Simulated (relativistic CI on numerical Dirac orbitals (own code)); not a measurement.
What each ingredient does to the levels of Og¹⁷⁺

Base calculation: Dirac-Coulomb-Breit CI, orbitals from a KLI potential per configuration, model QED, unscaled Slater integrals.

Configurations in the expansion (outside the closed core [Xe] 4f14 5d10): 5f14 6s2 6p6 6d, 5f14 6s2 6p6 7s, 5f14 6s2 6p6 6f, 5f14 6s2 6p5 6d2, 5f14 6s2 6p6 5g, 5f14 6s2 6p6 7p, 5f14 6s2 6p6 6g, 5f14 6s2 6p5 6d 6f, 5f14 6s2 6p6 7d, 5f14 6s 6p6 6d2, 5f13 6s2 6p6 6d 5g, 5f14 6s2 6p6 8s, 5f14 6s2 6p5 6d 7s, 5f13 6s2 6p6 6d2, 5f14 6s2 6p5 6d 6g, 5f14 6s2 6p6 8p, 5f14 6s2 6p6 7f, 5f14 6s2 6p5 6d 5g, 5f14 6s 6p6 6d 6f, 5f14 6s2 6p5 6d 7p, 5f13 6s2 6p6 6d 7s, 5f14 6s2 6p6 9s, 5f14 6p6 6d3, 5f14 6p5 6d4. Double excitations out of closed p, d and f shells are left out; levels of such configurations are missing from the list, as are those of other unlisted configurations, and high levels can miss mixing partners. These lack a partner that the ground configuration has and come out too high: 5f14 6s2 6p5 6d 6f, 5f13 6s2 6p6 6d 5g, 5f14 6s2 6p5 6d 7s, 5f13 6s2 6p6 6d2, 5f14 6s2 6p5 6d 6g.

The lowest level and the first level of each name with at least 55 % of one term (blank where a level has no safe partner in the second run):

```csv
Level,Base (cm⁻¹),Shift (cm⁻¹)
5f14 6s2 6p6 6d 2D_3/2,0,0
5f14 6s2 6p6 6d 2D_5/2,79636,-144
5f14 6s2 6p6 7s 2S_1/2,349775,-2186
5f14 6s2 6p6 7p 2P°_1/2,519407,-465
5f14 6s2 6p5 6d2 4D°_1/2,532386,+812
5f14 6s2 6p5 6d2 4G°_9/2,610050,+1008
5f14 6s2 6p5 6d2 2H°_11/2,624074,+1004
5f14 6s2 6p6 5g 2G_7/2,639008,+175
5f14 6s2 6p6 5g 2G_9/2,644808,+129
5f14 6s2 6p5 6d2 2G°_9/2,652099,+1003
5f14 6s2 6p5 6d2 4G°_11/2,690177,+884
5f14 6s2 6p5 6d2 2P°_1/2,705104,+909
5f14 6s2 6p6 6f 2F°_5/2,741655,+360
5f14 6s2 6p5 6d 7s 4P°_1/2,874116,-1060
5f14 6s2 6p5 6d 7s 4P°_3/2,890975,-1064
5f14 6s2 6p5 6d 7s 2P°_1/2,906691,-1034
5f14 6s2 6p5 6d 7s 2F°_5/2,917392,-1043
5f14 6s2 6p5 6d 7s 4F°_9/2,964172,-1194
5f14 6s2 6p5 6d 7s 2F°_7/2,987125,-1175
5f14 6s2 6p5 6d 7s 4D°_7/2,994166,-1185
5f14 6s2 6p6 7d 2D_3/2,1023039,-241
5f14 6s2 6p5 6d 7p 4D_1/2,1046341,+375
```

At this charge energies of transitions that change n are usually good to better than 1 %, and those within a shell (Δn = 0) to a few per cent.

**Question.** One thing was changed in a second run, which moved the levels as shown. Which?
A. Breit term removed
B. QED terms removed
C. P86 correlation estimate
D. configuration mixing switched off

**Answer.** B. QED terms removed. QED shifts follow the density of s (and p1/2) electrons at the nucleus, so configurations move by their count of such electrons; where none moves, the smaller shifts of p3/2 electrons and of j = l + 1/2 against j = l − 1/2 set the pattern.

LS names give the leading component of a level, which can be under half, so a name can repeat, a term be missing and a line seem to break the LS rules.

Run times: of two timed runs behind this, the shorter took 3.2 s of wall time and the longer 3.8 s, on one thread of Arm Neoverse V1. The hosts were shared with other jobs.
